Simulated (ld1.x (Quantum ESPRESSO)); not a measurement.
# Pseudopotential generation for Sb (Z = 51): PAW, PBE, scalar-relativistic.

```json
{
 "Element": "Sb (Z = 51)",
 "Generator": "ld1.x (Quantum ESPRESSO) 7.5",
 "Type": "PAW",
 "Functional": "PBE",
 "Relativity": "scalar-relativistic",
 "Frozen core": "[Kr]",
 "Valence charge": "15",
 "Reference configuration": "4d10 5s2 5p3",
 "Partial waves": "5s (bound): rcut 1.30, rcutus 1.60 bohr; 5s channel at -0.55 Ry: rcut 1.30, rcutus 1.60 bohr; 5p (bound): rcut 1.30, rcutus 1.75 bohr; 5p channel at 0.5 Ry: rcut 1.30, rcutus 1.75 bohr; 4d (bound): rcut 1.10, rcutus 1.55 bohr; 4d channel at -2.15 Ry: rcut 1.10, rcutus 1.55 bohr",
 "Local potential": "all-electron potential smoothed inside 1.35 bohr (lloc = -1)",
 "Core correction": "Bessel-smoothed model core inside 1.00 bohr",
 "Augmentation charge": "BG, radius 1.25 bohr"
}
```

All-electron outer shells of the reference configuration (PBE, scalar-relativistic, ld1.x):

```
shell  level (eV)  outermost node (bohr)  outermost maximum (bohr)
   4s     -148.83                   0.39                      0.73
   4p     -101.79                   0.39                      0.76
   4d      -33.51                   0.38                      0.84
   5s      -12.83                   0.95                      1.90
   5p       -4.83                   1.04                      2.35
```

Problem. Is a potential produced?

Solution. No. ld1.x (Quantum ESPRESSO) 7.5 stopped with "run_pseudo: Errors in PS-KS equation": the pseudo-atom solver did not find the valence states with the expected number of nodes, which is the usual sign of a ghost state. Before that it printed "Warning: n=1, l=0 expected 0 nodes, found 1".

Run time: the calculation behind this lasted 0.87 s of wall time on one thread (processor not recorded).
